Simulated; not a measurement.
HGa, SMILES `[GaH]` (charge 0, multiplicity 3).

Cartesian coordinates (Å):
```xyz
2

Ga     0.8124     0.0000     0.0000
H     -0.8124     0.0000     0.0000
```
Charge 0, spin multiplicity 3.

Frozen-core energies in cc-pVDZ from the program at a geometry from B3LYP-D3(BJ)/def2-TZVP; the HF reference has <S^2> = 2.01 and the T1 diagnostic is 0.014.

```json
[
 {"level": "HF", "energy (Ha)": "-1923.71459"},
 {"level": "MP2", "energy (Ha)": "-1923.76538"},
 {"level": "CCSD", "energy (Ha)": "-1923.78056"},
 {"level": "CCSD(T)", "energy (Ha)": "-1923.78270"}
]
```

Question: Estimate the energies of CCSDT, CCSDT(Q) and CCSDTQ, and give each level's difference from CCSDTQ.

Answer: 
```csv
level,energy (Ha),difference from CCSDTQ (mHa)
MP2,-1923.76538,17.67
CCSD,-1923.78056,2.49
CCSD(T),-1923.78270,0.35
CCSDT,-1923.78305,0.00
CCSDT(Q),-1923.78304,0.00
CCSDTQ,-1923.78305,0.00
```
